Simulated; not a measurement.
The same redistribution along the group Li, Na, K.

Calculated with an electronic-structure code (gas phase, PBE0-D4/def2-TZVP geometries, no zero-point term in ΔE). CCSD(T)/CBS is the MP2 limit (def2-TZVPP, def2-QZVPP) plus CCSD(T) − MP2 in def2-TZVPP, frozen cores. Functionals use def2-TZVPP. For K, Li, Na outer-core shells are correlated without core-valence functions, which leaves a few kJ/mol of doubt a bond. Scalar relativity is left out up to krypton. Each species was taken in one conformer, which may not be the lowest.

| reaction | CCSD(T)/CBS(def2) (eV) |
| --- | --- |
| `[Li][S]C` + `CB(O)F` → `[Li][F]` + `CSB(C)O` | ? |
| `C[S][Na]` + `CB(O)F` → `[F][Na]` + `CSB(C)O` | 0.50 |
| `C[S][K]` + `CB(O)F` → `[F][K]` + `CSB(C)O` | 0.42 |

**Question.** Fill in the missing values. (An estimate is asked.)

**Answer.** The program gave: `[Li][S]C` + `CB(O)F` → `[Li][F]` + `CSB(C)O`: +0.08 eV.

Largest T1 diagnostic: 0.013, for `[Li][F]`.

Wall-clock times of runs on species here: PBE0-D4/def2-TZVP vibrational analysis (8 runs), 3.3 s to 3.2 min each. They ran on 2 to 4 threads of AMD EPYC 7R13 (where recorded). Some shared hosts; development build.
